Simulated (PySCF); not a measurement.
Electron correlation in Po⁺ (polonium, charge +1)

[Xe] 4f14 5d10 6s2 6p3, high-spin 4S determinant. All numbers are calculated (PySCF 2.14, a scalar-relativistic core potential, in def2-TZVP with the def2 core potential (60 electrons)). Frozen: 5s2 5p6 5d10; 5 electrons correlated.

MP2 pair energies summed by pair of shells (mhartree):

```tsv
pair	energy	share (%)
6s-6p	-33.72	65.0
6p-6p	-11.52	22.2
6s-6s	-6.64	12.8
```

Total MP2 correlation energy: -51.89 mhartree.

Same-spin part -14.56 and opposite-spin part -37.32 mhartree; SCS-MP2 scales them by 1/3 and 6/5 to -49.64 mhartree.

```csv
level,correlation energy (mhartree)
CCSD,-62.10
(T),-1.49
CCSD(T),-63.59
```

Diagnostics: T1 = 0.0032, D1 = 0.0073, largest double amplitude 0.042.

Spin-orbit coupling is strong in this species (close to jj coupling), so the high-spin LS determinant is a model state, not a physical level.

Cost of the coupled-cluster step: 0.92 s of wall time on 1 thread of Neoverse-V2 (shared host), for 5 correlated electrons.

Spin-orbit coupling is strong in this species, so the high-spin LS determinant is a model state.
